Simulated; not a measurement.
`[SiH3][CH2][AlH][Br]` + `BB` → `BB[SiH3]` + `[CH3][AlH][Br]`  (formal exchange of groups at the Si–C bond)

Calculated with an electronic-structure code (gas phase, PBE0-D4/def2-TZVP geometries, no zero-point term in ΔE). CCSD(T)/CBS adds triple-zeta CCSD(T) − MP2 to the extrapolated MP2 energy (def2 sets, frozen cores). Functionals use def2-TZVPP. B3LYP here is the variant with VWN-RPA as its local correlation; programs differ in this. For Br outer-core shells are correlated without core-valence functions, which leaves a few kJ/mol of doubt a bond. Scalar relativity is left out up to krypton. One conformer a species, not always the lowest.

`[SiH3][CH2][AlH][Br]`:

```xyz
10

Si    1.440    0.080   -0.278
C    -0.371   -0.056   -0.724
Al   -1.540   -0.260    0.804
Br   -2.124    1.603    1.945
H     1.855   -1.098    0.536
H     2.312    0.135   -1.482
H     1.677    1.302    0.535
H    -0.500   -0.918   -1.389
H    -0.650    0.848   -1.276
H    -2.100   -1.637    1.329
```

`BB`:

Z-matrix (Å, degrees):
```
B
B 1 1.628
H 1 1.201 2 122.2
H 1 1.201 2 122.0 3 -180.0
H 2 1.201 1 122.1 3 90.0
H 2 1.201 1 122.2 3 -90.1
```

`BB[SiH3]`:

Z-matrix (Å, degrees):
```
Si
B 1 2.026
H 1 1.490 2 108.6
H 1 1.490 2 108.5 3 117.8
H 1 1.487 2 114.8 3 -121.1
B 2 1.608 1 116.2 3 121.3
H 2 1.197 1 115.0 3 -58.7
H 6 1.201 2 121.8 1 86.8
H 6 1.201 2 121.8 1 -86.9
```

`[CH3][AlH][Br]`:

Z-matrix (Å, degrees):
```
C
Al 1 1.939
H 1 1.091 2 112.6
H 1 1.095 2 110.4 3 121.2
H 1 1.095 2 110.5 3 -121.3
Br 2 2.266 1 119.4 3 0.0
H 2 1.579 1 124.6 3 -179.9
```

CCSD(T)/CBS gives +13.6 kJ/mol.

Problem. Another level gave +4.6 kJ/mol. Which?
A. B3LYP/def2-TZVPP
B. PBE/def2-TZVPP
C. MP2/def2-TZVPP
D. CCSD/def2-TZVPP

Solution. A. B3LYP 4.6, CCSD/def2-TZVPP 14.0, MP2/def2-TZVPP 20.3, PBE -4.6 kJ/mol.

Largest T1 diagnostic among the species: 0.015.

The D4 term adds +4.0 kJ/mol with B3LYP and +2.3 kJ/mol with PBE0; it sums over pairs of atoms, weighted by their polarisabilities, and B3LYP, whose exchange is more repulsive, gets the larger term. From PBE to PBE0 (25 % exact exchange), in def2-TZVPP and without D4, ΔE moves by +6.7 kJ/mol.

CCSD(T)/CBS has its own doubt, a few kJ/mol and more with outer-core shells, so smaller differences from it don't rank the levels.

Wall times of runs on species here (6 to 10 atoms): PBE0-D4/def2-TZVPP single point (4 runs), 0.75 to 3.6 s each on 2 to 4 threads; CCSD(T)/def2-TZVPP single point (4 runs), 2.3 s to 2.7 min each on 2 to 4 threads, plus one NVIDIA H100 GPU for one of the runs; PBE0-D4/def2-TZVP relaxation (4 runs), 2.6 to 44 s each on 2 to 4 threads; PBE0-D4/def2-TZVP vibrational analysis (3 runs), 17 to 62 s each on 2 threads. They ran on various AMD EPYC, Arm Neoverse and Intel Xeon processors. The hosts and some GPUs were shared, and the program was a development build.
